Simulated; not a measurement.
Nb(NEt)Cl3 (C2H5Cl3NNb), relaxed as a singlet with RKS B3LYP-D4/def2-SVP, starting from the GFN2-xTB geometry. Force threshold 0.02 eV/Å.

In the def2 sets Nb takes a core potential; there is no spin–orbit coupling.

Start:

```csv
atom,x (Å),y (Å),z (Å)
Nb1,1.895,0.845,-0.030
N2,0.476,-0.124,-0.414
C3,-0.726,-0.831,-0.595
C4,-1.732,-0.398,0.479
H5,-1.128,-0.619,-1.595
H6,-0.532,-1.910,-0.515
H7,-2.673,-0.928,0.363
H8,-1.314,-0.607,1.462
H9,-1.904,0.674,0.392
Cl10,3.554,0.448,-1.467
Cl11,2.648,0.423,2.026
Cl12,1.436,3.027,-0.106
```

```
step  energy (eV)  largest force component (eV/Å)  SCF passes
   1  -42758.2418                           1.591          18
   2  -42758.5244                           1.021          22
   3  -42758.5488                           0.245          22
   4  -42758.5502                           0.104          23
   5  -42758.5511                           0.049          23
   6  -42758.5519                           0.016          22
   7  -42758.5520                           0.010          23
```

Force components are those of the run's own axes.

End:

```xyz
12

Nb    1.965    0.888   -0.021
N     0.532   -0.035   -0.334
C    -0.677   -0.770   -0.547
C    -1.757   -0.411    0.475
H    -1.034   -0.568   -1.574
H    -0.443   -1.850   -0.500
H    -2.672   -0.994    0.282
H    -1.414   -0.630    1.498
H    -2.008    0.659    0.417
Cl    3.506    0.286   -1.639
Cl    2.653    0.314    2.113
Cl    1.349    3.113   -0.171
```

By distances, no bond broke or formed. The bond that changes most is Nb1–Cl11, from 2.23 to 2.31 Å (atoms count from 1).

The force fell under the threshold at step 6, but the optimiser went on. No frequencies were taken in this run, so the end may be a saddle point.

Hardware: 4 threads of Arm Neoverse V2 on a shared host. Wall time 18 s.
